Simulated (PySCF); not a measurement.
Job file and geometry (Å, from GFN2-xTB) of an NMR shielding run on `C1[C@H]2[C@@H]3[C@H]2[C@@H]2[C@H]1[C@H]32`, C₇H₈, GIAO PBE0/pcSseg-1 NMR shielding, non-relativistic, gas phase in PySCF 2.14.0, density-fitted response routines; density fitting, a coarse starting grid and PySCF grid level 2 are the driver's defaults:

```
$ OMP_NUM_THREADS=1 python probes_run.py task.json out

{"job": {"kind": "nmr", "xc": "PBE0", "basis": "pcSseg-1"}, "charge": 0, "multiplicity": 1}
C      1.450844    -0.090522     0.143283
C      0.443773    -1.103985    -0.332824
C     -0.872953    -0.920085     0.372753
C     -0.701828    -0.428541    -1.037376
C     -0.661639     1.017405    -0.528787
C      0.503300     1.045842     0.423657
C     -0.832688     0.525815     0.881667
H      2.181151     0.160286    -0.627624
H      1.976610    -0.420814     1.040563
H      0.759034    -2.089532    -0.638523
H     -1.482179    -1.712399     0.768717
H     -1.151711    -0.762995    -1.954600
H     -1.079023     1.874081    -1.026518
H      0.871898     1.988674     0.796904
H     -1.409002     0.924759     1.696799
```

**Question.** What does the program print?

**Answer.** 
```
coarse grid: 12568 points
cycle   1  E = -271.0209553779  dE =  1.597e+00  |g| = 3.522e-01  |ddm| = 3.605e+00
cycle   2  E = -271.0067736436  dE =  1.418e-02  |g| = 4.532e-01  |ddm| = 1.029e+00
cycle   3  E = -271.0573519436  dE = -5.058e-02  |g| = 3.337e-02  |ddm| = 6.219e-01
cycle   4  E = -271.0575383320  dE = -1.864e-04  |g| = 1.058e-02  |ddm| = 4.169e-02
cycle   5  E = -271.0575582049  dE = -1.987e-05  |g| = 5.005e-03  |ddm| = 1.327e-02
cycle   6  E = -271.0575640312  dE = -5.826e-06  |g| = 4.158e-04  |ddm| = 4.212e-03
final grid: 121432 points
cycle   7  E = -271.0993444898  dE = -3.977e-05  |g| = 8.760e-03  |ddm| = 5.071e-02
cycle   8  E = -271.0993301673  dE =  1.432e-05  |g| = 1.194e-02  |ddm| = 2.751e-02
cycle   9  E = -271.0993641602  dE = -3.399e-05  |g| = 3.665e-04  |ddm| = 1.489e-02
cycle  10  E = -271.0993641877  dE = -2.746e-08  |g| = 1.547e-04  |ddm| = 4.379e-04
cycle  11  E = -271.0993641927  dE = -5.061e-09  |g| = 3.711e-05  |ddm| = 1.365e-04
cycle  12  E = -271.0993641930  dE = -2.975e-10  |g| = 4.143e-06  |ddm| = 3.623e-05
converged SCF energy = -271.0993641930

GIAO shielding tensors (ppm)
atom      isotropic    diamagn.    paramagn.     s11        s22        s33       span
  0 C      150.919     239.737     -88.818    127.270    162.216    163.272     36.001
  1 C      160.903     247.247     -86.344    131.060    140.598    211.052     79.992
  2 C      170.278     244.932     -74.654    134.987    161.259    214.586     79.599
  3 C      170.235     244.960     -74.725    134.944    161.238    214.523     79.578
  4 C      170.237     244.958     -74.721    134.923    161.244    214.543     79.620
  5 C      160.891     247.248     -86.357    131.078    140.625    210.971     79.893
  6 C      170.260     244.935     -74.675    134.949    161.233    214.598     79.650
  7 H       29.617      27.443       2.173     25.119     25.952     37.780     12.661
  8 H       29.617      27.444       2.173     25.124     25.948     37.780     12.656
  9 H       30.475      30.002       0.473     23.488     26.659     41.278     17.790
 10 H       30.286      31.399      -1.113     23.861     26.657     40.339     16.478
 11 H       30.286      31.407      -1.121     23.862     26.658     40.338     16.476
 12 H       30.283      31.402      -1.119     23.861     26.655     40.334     16.474
 13 H       30.474      30.002       0.472     23.488     26.658     41.275     17.787
 14 H       30.286      31.398      -1.112     23.861     26.658     40.338     16.478
```

Size and cost of the density-fitted run: 159 basis functions, 17 s wall time on 1 thread of an AMD EPYC 9R14, shared host; peak memory 0.74 GiB.
